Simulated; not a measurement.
Spin states of [HgCl]+ ([Cl][Hg+]). Each multiplicity (1, 3) was relaxed separately, from its own PBE0/def2-TZVP with def2 ECPs geometry; that of the singlet:

```xyz
2

Hg    -0.6347    -0.6679    -0.6362
Cl     0.6347     0.6679     0.6362
```

Charge 1. Energies are electronic, without zero-point terms. Only these multiplicities were tried. The multiplicity alone is fixed; the spatial state is the one that the search reached.

Question: Which multiplicity is lowest with frozen-core CCSD(T)/def2-TZVP with def2 ECPs (unrestricted), and by how much?

Answer: Singlet < triplet. The singlet lies lowest; the triplet follows 28.9 kcal/mol above it.

```
state    ΔE (kcal/mol)  <S²> of the reference  point group     bonding  Hessian
-------  -------------  ---------------------  -----------  ----------  -------
singlet            0.0                   0.00          C∞v  same bonds  minimum
triplet           28.9                   2.01          C∞v  same bonds  minimum
```

- singlet: Bond lengths (Å): Hg1–Cl2 2.252.
- triplet: Bonds (Å): Hg1–Cl2 2.736.

Frozen orbitals beyond the core potentials: 5. Spin–orbit coupling is left out, which matters for heavy atoms.
